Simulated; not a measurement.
A set of 12 reactions (isomerisation), with CCSD(T)/CBS values in kJ/mol:

```tsv
reaction	ΔE
`C[SiH2]C#N` → `N=C1C[SiH2]1`	237.3
`CC#CC[SiH3]` → `C#C[SiH2]CC`	-36.5
`N[SiH](O)CBr` → `OCN[SiH2]Br`	90.1
`N[SiH](O)BO` → `OBN[SiH2]O`	-139.1
`OC1[SiH2]C1(F)F` → `F[C@@H]1CO[Si@H]1F`	-412.0
`O=C1CCCC1` → `C=CCC1CO1`	191.0
`CC(O)C#N` → `C=C(O)C=N`	30.7
`FCC(F)(CF)CF` → `FCC(CF)C(F)F`	-32.4
`C=[C](F)[SnH2][CH3]` → `[F][SnH]1[CH2]C[CH2]1`	-141.1
`C1NC[SiH2]N1` → `NC/N=C/[SiH3]`	125.1
`C=C=C(F)CC` → `CC1=C(F)CC1`	-46.2
`[SiH3]OC1[SiH2]S1` → `[SiH3]S[SiH]1CO1`	-55.8
```

Isolated molecules relaxed with PBE0-D4/def2-TZVP; ΔE leaves out vibrations. CBS: MP2 limit from def2 TZ/QZ plus the TZ coupled-cluster correction, frozen cores. DFT in def2-TZVPP. def2 core potentials past Kr. For Br, Sn outer-core shells are correlated without core-valence functions, which leaves a few kJ/mol of doubt a bond. Scalar relativity is left out up to krypton. One conformer a species, not always the lowest.

**Question.** Give the mean, mean absolute and largest difference (level minus CCSD(T)/CBS, kJ/mol) for: PBE-D4, r2SCAN-D4, PBE0-D4, ωB97M-V, B2PLYP, r2SCAN, PBE0, HF/def2-TZVPP, CCSD/def2-TZVPP, CCSD(T)/def2-TZVPP, SCS-MP2/def2-QZVPP, HF/CBS(def2), MP2/CBS(def2), CCSD/CBS(def2). (An estimate is asked.)

**Answer.** The program gave:
```json
{"level": "PBE-D4", "mean": "-1.2", "mean absolute": "14.9", "largest": "47.4"}
{"level": "r2SCAN-D4", "mean": "-0.6", "mean absolute": "9.1", "largest": "-24.6"}
{"level": "PBE0-D4", "mean": "-1.0", "mean absolute": "12.9", "largest": "-34.1"}
{"level": "ωB97M-V", "mean": "1.7", "mean absolute": "5.0", "largest": "13.8"}
{"level": "B2PLYP", "mean": "1.7", "mean absolute": "4.7", "largest": "13.6"}
{"level": "r2SCAN", "mean": "-0.6", "mean absolute": "9.1", "largest": "-24.4"}
{"level": "PBE0", "mean": "-1.2", "mean absolute": "12.7", "largest": "-33.1"}
{"level": "HF/def2-TZVPP", "mean": "4.9", "mean absolute": "16.7", "largest": "40.3"}
{"level": "CCSD/def2-TZVPP", "mean": "2.5", "mean absolute": "4.5", "largest": "15.1"}
{"level": "CCSD(T)/def2-TZVPP", "mean": "1.9", "mean absolute": "3.3", "largest": "14.2"}
{"level": "SCS-MP2/def2-QZVPP", "mean": "0.6", "mean absolute": "5.9", "largest": "19.1"}
{"level": "HF/CBS(def2)", "mean": "4.1", "mean absolute": "16.3", "largest": "39.5"}
{"level": "MP2/CBS(def2)", "mean": "-1.0", "mean absolute": "8.4", "largest": "-19.7"}
{"level": "CCSD/CBS(def2)", "mean": "0.6", "mean absolute": "2.2", "largest": "-6.9"}
```

The largest T1 diagnostic in the set is 0.014, for `N=C1C[SiH2]1` (customary mark 0.02).

CCSD(T)/CBS is a level of theory with its own doubt, and the functionals carry their triple-zeta basis error, so these figures describe this set and don't rank the functionals.

Wall times of runs on species here (9 to 14 atoms): PBE-D4/def2-TZVPP single point (24 runs), 1.8 to 16 s each on 2 to 4 threads, plus one NVIDIA H100 GPU for 2 of the runs; B97M-V/def2-TZVPP single point (11 runs), 4.4 to 17 s each on 2 to 4 threads, plus one NVIDIA H100 GPU for 2 of the runs; MP2/def2-QZVPP single point (24 runs), 4.2 to 55 s each on 2 to 4 threads, plus one NVIDIA H100 GPU for 4 of the runs; CCSD(T)/def2-TZVPP single point (24 runs), 3.4 s to 18 min each on 2 to 4 threads, plus one NVIDIA H100 GPU for 5 of the runs. They ran on various AMD EPYC, Arm Neoverse and Intel Xeon processors (where recorded). Some hosts and some GPUs were shared with other jobs. The program was a development build.
